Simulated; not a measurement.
Values are calculated unless marked as measured or tabulated.
All-electron atom: the platinum ion Pt2+ in [Kr] 4d10 4f14 5s1 5p6 5d8 6p1 (not the ground configuration). Code: a radial shooting solver on a logarithmic mesh with Libxc functionals. Model: Dirac Kohn-Sham, exchange-only LDA, spin-unpolarised, spherical densities, point nucleus; open shells are shared between the two j in proportion to 2j + 1.

Unscreened Slater integrals over Kohn-Sham orbitals (cm^-1). Large and small components are both included. Empty in this configuration: 6s1/2.

integral,value
"F0(6p3/2,6p3/2)",63619
"F2(6p3/2,6p3/2)",34805
"F0(6p3/2,6p1/2)",66197
"G2(6p3/2,6p1/2)",35366
"F0(6p3/2,5d5/2)",77633
"F2(6p3/2,5d5/2)",25605
"G1(6p3/2,5d5/2)",11199
"G3(6p3/2,5d5/2)",9279.6
"F0(6p3/2,5d3/2)",77972
"F2(6p3/2,5d3/2)",24840
"G1(6p3/2,5d3/2)",10004
"G3(6p3/2,5d3/2)",8513.3
"F0(6p3/2,6s1/2)",70640
"G1(6p3/2,6s1/2)",42176
"F0(6p1/2,6p1/2)",69271
"F0(6p1/2,5d5/2)",83568
"G3(6p1/2,5d5/2)",12681
"F0(6p1/2,5d3/2)",83987
"G1(6p1/2,5d3/2)",14745
"F0(6p1/2,6s1/2)",74694
"G1(6p1/2,6s1/2)",49582
"F0(5d5/2,5d5/2)",131680
"F2(5d5/2,5d5/2)",68404
"F4(5d5/2,5d5/2)",45355
"F0(5d5/2,5d3/2)",133790
"F2(5d5/2,5d3/2)",69472
"G2(5d5/2,5d3/2)",69381
"G4(5d5/2,5d3/2)",46031
"F0(5d5/2,6s1/2)",95876
"G2(5d5/2,6s1/2)",23696
"F0(5d3/2,5d3/2)",136020
"F2(5d3/2,5d3/2)",70715
"F0(5d3/2,6s1/2)",96531
"G2(5d3/2,6s1/2)",21947
"F0(6s1/2,6s1/2)",82161

Cost: the run behind this took 0.29 s of wall time on one thread (processor not recorded).
